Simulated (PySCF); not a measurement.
**Removing the step error of a finite difference**

System: C₃H₉NSi₂, singlet, geometry from GFN2-xTB. Level: PBE0/6-31G, polarisability run with PySCF. Sums are taken with unrounded values, so a last digit can differ.

Second differences of the energy in a field along z gave a polarisability along z of 65.574 bohr³ at step 0.005 and 65.648 bohr³ at step 0.02 (atomic units).

Task: Extrapolate to zero step.

Result: The leading error of a symmetric difference goes as h², so A(h) = A0 + c h². Then c = (65.648 - (65.574))/(0.02² - 0.005²) = 197 (atomic units) and A0 = 65.574 - c × 0.005² = 65.569 bohr³. The analytic value from the same program and level is 65.569 bohr³: the smaller step missed it by 0.005, the extrapolation by 0.000.
